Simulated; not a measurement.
PBE against B3LYP (VWN5) for Al2H2O3, multiplicity 1. Each level is taken at its own relaxed geometries (where no basis is named, def2-TZVP; DFT functionals carry a dispersion term only where D3 is named).

The structure compared is the lowest at B3LYP (VWN5) among those that both levels reach and that pass the checks made (modes over 15 cm⁻¹, clear bonding, no singlet with degenerate open orbitals and, where defined, T1 under 0.022 for singlets or 0.03 for open shells and <S²> within 0.1 of the pure value). Its geometry at B3LYP (VWN5):

```xyz
7

O     -2.2993    -0.1807    -0.5297
Al    -0.6714    -0.0719    -0.1224
Al     1.6299     0.0535     0.5122
O      0.7433     0.5920    -0.8865
O      0.2107    -0.6092     1.2715
H     -2.6948     0.1535    -1.3355
H      3.1315     0.1356     0.9276
```
Charge 0, spin multiplicity 1.

| quantity | PBE | B3LYP (VWN5) | PBE − B3LYP (VWN5) |
|---|---|---|---|
| Cs saddle (mode on H atoms) above the Cs minimum (kcal/mol) | 2.0 | 1.8 | +0.2 |
| [O][Al][Al]([OH])[OH] (C2v) above [OH][Al]1[O][AlH][O]1 (Cs) (kcal/mol) | 65.7 | 71.6 | -5.9 |
| [O][Al][O][AlH][OH] (Cs) above [OH][Al]1[O][AlH][O]1 (Cs) (kcal/mol) | 45.2 | 45.3 | -0.1 |
| mean Al–H bond (Å) | 1.575 | 1.560 | +0.015 |
| mean O–Al bond (Å) | 1.743 | 1.728 | +0.016 |
| mean O–H bond (Å) | 0.967 | 0.958 | +0.009 |
| highest mode (cm⁻¹) | 3807 | 3912 | -105 |
| harmonic zero-point energy (kcal/mol) | 17.99 | 18.58 | -0.59 |

Energy differences are electronic, without zero-point terms. The ab initio and DFT runs are restricted. Only some starts were tried; other isomers or loose complexes may lie lower. Modes are matched by rank, not by symmetry. 

B3LYP (VWN5) is itself an approximate functional, so these are differences between two approximations. Differences are taken before rounding.
Bonds are judged by distance (1.2 times the sum of covalent radii, 1.32 for bridging hydrogen, 1.5 where pieces are held stiffly; atoms across a flat four-ring of two O, N, S or halogen bridges, and doubly bridged s-block atoms, are not joined).
